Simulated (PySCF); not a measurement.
PySCF input (M06-2X/def2-TZVPD):

```python
from pyscf import gto, scf, dft

mol = gto.M(
    atom='''
    Te   -0.00000000    0.00000000   -0.00000000
    H     1.73838604    0.01355639    0.01815586
    H    -1.73838604   -0.01355639   -0.01815586
    H    -0.01350383    1.73847378   -0.00509791
    H     0.01350383   -1.73847378    0.00509791
    H    -0.01819499    0.00495645    1.73843142
    H     0.01819499   -0.00495645   -1.73843142
    ''',
    basis='def2-tzvpd',
    ecp='def2-tzvp',
    charge=-1,
    spin=1,
    verbose=4,
)

mf = dft.UKS(mol, xc='m062x').density_fit(auxbasis='def2-universal-jkfit')
mf.grids.level = 4
mf.conv_tol = 1e-9
mf.max_cycle = 100
mf.max_memory = 1500
mf.kernel()
if not mf.converged:
    mf = mf.newton()
    mf.kernel(mf.make_rdm1())
for _ in range(2):
    mo, _, stable, _ = mf.stability(return_status=True)
    if stable:
        break
    mf.kernel(mf.make_rdm1(mo, mf.mo_occ))
mf.analyze()
```

Output:

```
ECP def2-tzvp not found for  H
PySCF version 2.14.0

[INPUT] verbose = 4
[INPUT] num. atoms = 7
[INPUT] num. electrons = 31
[INPUT] charge = -1
[INPUT] spin (= nelec alpha-beta = 2S) = 1
[INPUT] symmetry False subgroup None
[INPUT] Mole.unit = angstrom
[INPUT] Symbol           X                Y                Z      unit          X                Y                Z       unit  Magmom
[INPUT]  1 Te     0.000000000000   0.000000000000   0.000000000000 AA    0.000000000000   0.000000000000   0.000000000000 Bohr   0.0
[INPUT]  2 H      1.738386040000   0.013556390000   0.018155860000 AA    3.285073514367   0.025617864338   0.034309602956 Bohr   0.0
[INPUT]  3 H     -1.738386040000  -0.013556390000  -0.018155860000 AA   -3.285073514367  -0.025617864338  -0.034309602956 Bohr   0.0
[INPUT]  4 H     -0.013503830000   1.738473780000  -0.005097910000 AA   -0.025518540333   3.285239318937  -0.009633653708 Bohr   0.0
[INPUT]  5 H      0.013503830000  -1.738473780000   0.005097910000 AA    0.025518540333  -3.285239318937   0.009633653708 Bohr   0.0
[INPUT]  6 H     -0.018194990000   0.004956450000   1.738431420000 AA   -0.034383547939   0.009366333050   3.285159270139 Bohr   0.0
[INPUT]  7 H      0.018194990000  -0.004956450000  -1.738431420000 AA    0.034383547939  -0.009366333050  -3.285159270139 Bohr   0.0

nuclear repulsion = 46.8702457021364
number of shells = 49
number of NR pGTOs = 167
number of NR cGTOs = 113
basis = def2-tzvpd
ecp = def2-tzvp

******** <class 'pyscf.df.df_jk.DFUKS'> ********
method = DFUKS
initial guess = minao
damping factor = 0
level_shift factor = 0
DIIS = <class 'pyscf.scf.diis.CDIIS'>
diis_start_cycle = 1
diis_space = 8
diis_damp = 0
SCF conv_tol = 1e-09
SCF conv_tol_grad = None
SCF max_cycles = 100
direct_scf = False
number electrons alpha = 16  beta = 15
XC library pyscf.dft.libxc version 7.1.2
    S. Lehtola, C. Steigemann, M. J. T. Oliveira, and M. A. L. Marques,  SoftwareX 7, 1–5 (2018)
XC functionals = m062x
    Y. Zhao and D. G. Truhlar,  Theor. Chem. Acc. 120, 215 (2008)
    Y. Zhao and D. G. Truhlar,  Theor. Chem. Acc. 120, 215 (2008)
radial grids:
    Treutler-Ahlrichs [JCP 102, 346 (1995); DOI:10.1063/1.469408] (M4) radial grids

becke partition: Becke, JCP 88, 2547 (1988); DOI:10.1063/1.454033
pruning grids: <function nwchem_prune>
grids dens level: 4
symmetrized grids: False
atomic radii adjust function: <function treutler_atomic_radii_adjust>
small_rho_cutoff = 0
Set gradient conv threshold to 3.16228e-05
tot grids = 125840
******** <class 'pyscf.df.df.DF'> ********
auxbasis = def2-universal-jkfit
init E= -229.285418339371
  alpha nocc = 16  HOMO = -0.525711310454883  LUMO = -0.387023930621404
[...]
  beta  nocc = 15  HOMO = -0.116072437355941  LUMO = 0.0721040849519357
  HOMO = 0.0136890392641  LUMO = 0.0721040849519  gap/eV = 1.58955
Extra cycle  E= -271.29398056639  delta_E= -6.37e-12  |g|= 7.97e-07  |ddm|= 3.28e-05
converged SCF energy = -271.29398056639  <S^2> = 0.75159435  2S+1 = 2.0015937
uhf_internal: lowest eigs of H = [0.1120995  0.11210168 0.11210252]
<class 'pyscf.df.df_jk.DFUKS'> wavefunction is stable in the internal stability analysis
**** SCF Summaries ****
Total Energy =                        -271.293980566390076
Nuclear Repulsion Energy =              46.870245702136387
One-electron Energy =                 -567.850960880793309
Two-electron Energy =                  249.686734612266832
Two-electron Coulomb Energy =          272.656303470201635
DFT Exchange-Correlation Energy =      -22.969568857934803
HOMO-LUMO gap [eV] =                     1.589554357586840
**** MO energy ****
                             alpha | beta                alpha | beta
MO #1   energy= -6.39515363448975  | -6.39250963935505  occ= 1 | 1
MO #2   energy= -4.4960528201769   | -4.49460850312144  occ= 1 | 1
MO #3   energy= -4.49605281534797  | -4.49460848480178  occ= 1 | 1
MO #4   energy= -4.49605278455658  | -4.49460846672233  occ= 1 | 1
MO #5   energy= -1.62090454163376  | -1.61784497363465  occ= 1 | 1
MO #6   energy= -1.62090452029539  | -1.61784496658716  occ= 1 | 1
MO #7   energy= -1.61598760033349  | -1.61298629789271  occ= 1 | 1
MO #8   energy= -1.61598757551611  | -1.61298628634229  occ= 1 | 1
MO #9   energy= -1.61598756359288  | -1.61298626991059  occ= 1 | 1
MO #10  energy= -0.616329286144836 | -0.5959054928375   occ= 1 | 1
MO #11  energy= -0.310234496179661 | -0.302018587616622 occ= 1 | 1
MO #12  energy= -0.310234418786569 | -0.302018506330897 occ= 1 | 1
MO #13  energy= -0.310234290617326 | -0.302018425193152 occ= 1 | 1
MO #14  energy= -0.123670203773426 | -0.116072460791257 occ= 1 | 1
MO #15  energy= -0.123669626135735 | -0.116072437355941 occ= 1 | 1
MO #16  energy= 0.0136890392641291 | 0.0721040849519357 occ= 1 | 0
MO #17  energy= 0.129893730593536  | 0.106376274181757  occ= 0 | 0
MO #18  energy= 0.129893751790685  | 0.106376366504336  occ= 0 | 0
MO #19  energy= 0.129893778842484  | 0.106376480807211  occ= 0 | 0
MO #20  energy= 0.203689729880361  | 0.134507325588637  occ= 0 | 0
MO #21  energy= 0.203689894051903  | 0.134507336185172  occ= 0 | 0
MO #22  energy= 0.203690001408053  | 0.134507695255662  occ= 0 | 0
MO #23  energy= 0.253001564435784  | 0.205846085046886  occ= 0 | 0
MO #24  energy= 0.253001698146871  | 0.205846172335015  occ= 0 | 0
MO #25  energy= 0.253001701351332  | 0.231193040199387  occ= 0 | 0
MO #26  energy= 0.269330969192159  | 0.252113992361747  occ= 0 | 0
MO #27  energy= 0.278722711873938  | 0.252114126728896  occ= 0 | 0
MO #28  energy= 0.278722838457039  | 0.252114263656567  occ= 0 | 0
MO #29  energy= 0.296504522803128  | 0.273100253494423  occ= 0 | 0
MO #30  energy= 0.296504541457915  | 0.273100309785061  occ= 0 | 0
MO #31  energy= 0.2965045992191    | 0.273100558988914  occ= 0 | 0
MO #32  energy= 0.373969645237018  | 0.338770209814704  occ= 0 | 0
MO #33  energy= 0.373969723897095  | 0.338770700112485  occ= 0 | 0
MO #34  energy= 0.373970209311042  | 0.338771139952039  occ= 0 | 0
MO #35  energy= 0.388908327430991  | 0.342530049842676  occ= 0 | 0
MO #36  energy= 0.388909081152484  | 0.342530204952462  occ= 0 | 0
MO #37  energy= 0.388909722348041  | 0.342530536177318  occ= 0 | 0
MO #38  energy= 0.462978428046084  | 0.412203782502431  occ= 0 | 0
MO #39  energy= 0.480907495175284  | 0.412204133663041  occ= 0 | 0
MO #40  energy= 0.480907699149642  | 0.414204100938252  occ= 0 | 0
MO #41  energy= 0.491069649839368  | 0.444417956047187  occ= 0 | 0
MO #42  energy= 0.491069768102448  | 0.444418480384501  occ= 0 | 0
MO #43  energy= 0.491069897950845  | 0.444419011437355  occ= 0 | 0
MO #44  energy= 0.4962984527165    | 0.462464911019879  occ= 0 | 0
MO #45  energy= 0.496299243036664  | 0.462465031837429  occ= 0 | 0
MO #46  energy= 0.496300164011559  | 0.46246518123456   occ= 0 | 0
MO #47  energy= 0.620163881262614  | 0.530380159560154  occ= 0 | 0
MO #48  energy= 0.620164160632435  | 0.530380534760148  occ= 0 | 0
MO #49  energy= 0.620164322154408  | 0.530380686984553  occ= 0 | 0
MO #50  energy= 0.644829606213111  | 0.615800513436188  occ= 0 | 0
MO #51  energy= 0.656850735029199  | 0.62518772408962   occ= 0 | 0
MO #52  energy= 0.656851200801001  | 0.625187837306327  occ= 0 | 0
MO #53  energy= 0.65685166100929   | 0.625187898408687  occ= 0 | 0
MO #54  energy= 0.689489999169452  | 0.641115581397294  occ= 0 | 0
MO #55  energy= 0.689490623710432  | 0.641116658144568  occ= 0 | 0
MO #56  energy= 0.742155379377696  | 0.695645571008415  occ= 0 | 0
MO #57  energy= 0.742155588878143  | 0.695645871880372  occ= 0 | 0
MO #58  energy= 0.742155807991772  | 0.695646064706092  occ= 0 | 0
MO #59  energy= 0.969664062726362  | 0.956154185737147  occ= 0 | 0
MO #60  energy= 0.969667621602907  | 0.956154475441426  occ= 0 | 0
MO #61  energy= 0.98815878816427   | 0.990488578813665  occ= 0 | 0
MO #62  energy= 0.988158927837494  | 0.990488802714992  occ= 0 | 0
MO #63  energy= 0.988159073741951  | 0.990489026012053  occ= 0 | 0
MO #64  energy= 1.00872624291187   | 1.00950535952586   occ= 0 | 0
MO #65  energy= 1.03990686910777   | 1.01852140024484   occ= 0 | 0
MO #66  energy= 1.20437621231478   | 1.19635298135627   occ= 0 | 0
MO #67  energy= 1.20437631218223   | 1.19635314963918   occ= 0 | 0
MO #68  energy= 1.20437640567055   | 1.19635335725572   occ= 0 | 0
MO #69  energy= 1.40085034009923   | 1.39890389064232   occ= 0 | 0
MO #70  energy= 1.4008506936983    | 1.39890395515294   occ= 0 | 0
MO #71  energy= 1.40085107866771   | 1.39890398747295   occ= 0 | 0
MO #72  energy= 1.69004813989921   | 1.67152435141028   occ= 0 | 0
MO #73  energy= 1.69005001957465   | 1.67152450819494   occ= 0 | 0
MO #74  energy= 1.71498886666583   | 1.71650323400594   occ= 0 | 0
MO #75  energy= 1.71499153827882   | 1.71650580418562   occ= 0 | 0
MO #76  energy= 1.71499402606707   | 1.71650815963762   occ= 0 | 0
MO #77  energy= 1.7319862087473    | 1.73636396854243   occ= 0 | 0
MO #78  energy= 1.73198706540367   | 1.73636405511847   occ= 0 | 0
MO #79  energy= 1.73198751117203   | 1.73636422773535   occ= 0 | 0
MO #80  energy= 1.93193095649298   | 1.93419059567374   occ= 0 | 0
MO #81  energy= 1.93193223932339   | 1.93419248965587   occ= 0 | 0
MO #82  energy= 1.93193344808933   | 1.93419451993999   occ= 0 | 0
MO #83  energy= 1.97424570448431   | 1.97403616535239   occ= 0 | 0
MO #84  energy= 1.97424726446088   | 1.974038137804     occ= 0 | 0
MO #85  energy= 1.97424860052471   | 1.97404027985589   occ= 0 | 0
MO #86  energy= 2.02397116185034   | 2.0032775816733    occ= 0 | 0
MO #87  energy= 2.0378129657376    | 2.04322128620974   occ= 0 | 0
MO #88  energy= 2.03781452414404   | 2.0432242329498    occ= 0 | 0
MO #89  energy= 2.03781664685404   | 2.04322695740049   occ= 0 | 0
MO #90  energy= 2.39715892999853   | 2.39305633445605   occ= 0 | 0
MO #91  energy= 2.39715986193071   | 2.39305718282198   occ= 0 | 0
MO #92  energy= 2.40979412584371   | 2.39305797432306   occ= 0 | 0
MO #93  energy= 2.40979509536202   | 2.39503746392318   occ= 0 | 0
MO #94  energy= 2.40979597763633   | 2.39503874515986   occ= 0 | 0
MO #95  energy= 2.91131807630833   | 2.97901222880994   occ= 0 | 0
MO #96  energy= 2.93433427483313   | 2.98337273684056   occ= 0 | 0
MO #97  energy= 2.93433599777642   | 2.98337360650824   occ= 0 | 0
MO #98  energy= 2.93786842281785   | 2.99320154959535   occ= 0 | 0
MO #99  energy= 2.93786857866678   | 2.99320294655423   occ= 0 | 0
MO #100 energy= 2.93786891160987   | 2.99320394266688   occ= 0 | 0
MO #101 energy= 3.04727180804615   | 3.04162735391972   occ= 0 | 0
MO #102 energy= 3.1757552334953    | 3.1687184512615    occ= 0 | 0
MO #103 energy= 3.17575533171453   | 3.16871866456355   occ= 0 | 0
MO #104 energy= 3.17575546128703   | 3.16871878522608   occ= 0 | 0
[...]
```
